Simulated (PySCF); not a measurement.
H2Cl2Si (SMILES Cl[SiH2]Cl), singlet, at a GFN2-xTB geometry. Base run: PySCF with DF-CAMB3LYP/aug-cc-pVDZ.

The PySCF input:
```python
from pyscf import gto, scf, dft
import numpy

mol = gto.Mole()
mol.atom = '''
    Si   -0.029365   -0.753806    0.033461
    Cl    1.656056    0.340302    0.026833
    Cl   -1.624718    0.464142   -0.062541
    H    -0.091646   -1.506331    1.276959
    H    -0.029986   -1.615946   -1.138365
'''
mol.basis = 'aug-cc-pvdz'
mol.charge = 0
mol.spin = 0
mol.verbose = 4
mol.build()
print('smallest overlap eigenvalue', numpy.linalg.eigvalsh(mol.intor('int1e_ovlp'))[0])

mf = dft.RKS(mol)
mf.xc = 'camb3lyp'
mf = mf.density_fit(auxbasis='def2-universal-jkfit')
mf.kernel()
mf.analyze()
```

Each row names what was changed in the base input (with any setting that the change needs). In the remove_linear_dep_ rows, the trigger `lindep` was set to the same value as `threshold`.

| change | ΔE vs base (mEh) | basis functions | orbitals kept | dipole (D) | SCF cycles | outcome |
|---|---|---|---|---|---|---|
| base | 0.000 | 99 | 99 | 1.25 | 8 | converged |
| remove_linear_dep_ threshold = 1e-8 | 0.000 | 99 | 99 | 1.25 | 8 | converged |
| cart = on | [?] | [?] | [?] | [?] | 8 | converged |
| remove_linear_dep_ threshold = 1e-3 | - | 99 | - | - | 50 | not converged |
| remove_linear_dep_ threshold = 1e-6 | 0.000 | 99 | 99 | 1.25 | 8 | converged |
| remove_linear_dep_ threshold = 1e-5 | 0.000 | 99 | 99 | 1.25 | 8 | converged |
| uncontracted = on (with mol.basis = 'unc-aug-cc-pvdz') | [?] | [?] | [?] | [?] | 8 | converged |
| remove_linear_dep_ threshold = 1e-2 | - | 99 | - | - | 50 | not converged |
| remove_linear_dep_ threshold = 1e-4 | 0.000 | 99 | 99 | 1.25 | 8 | converged |

Task: Complete the blanks.

Result: 
- cart = on, ΔE vs base (mEh): -4.392
- cart = on, basis functions: 105
- cart = on, orbitals kept: 105
- cart = on, dipole (D): 1.26
- uncontracted = on (with mol.basis = 'unc-aug-cc-pvdz'), ΔE vs base (mEh): -18.591
- uncontracted = on (with mol.basis = 'unc-aug-cc-pvdz'), basis functions: 172
- uncontracted = on (with mol.basis = 'unc-aug-cc-pvdz'), orbitals kept: 172
- uncontracted = on (with mol.basis = 'unc-aug-cc-pvdz'), dipole (D): 1.27
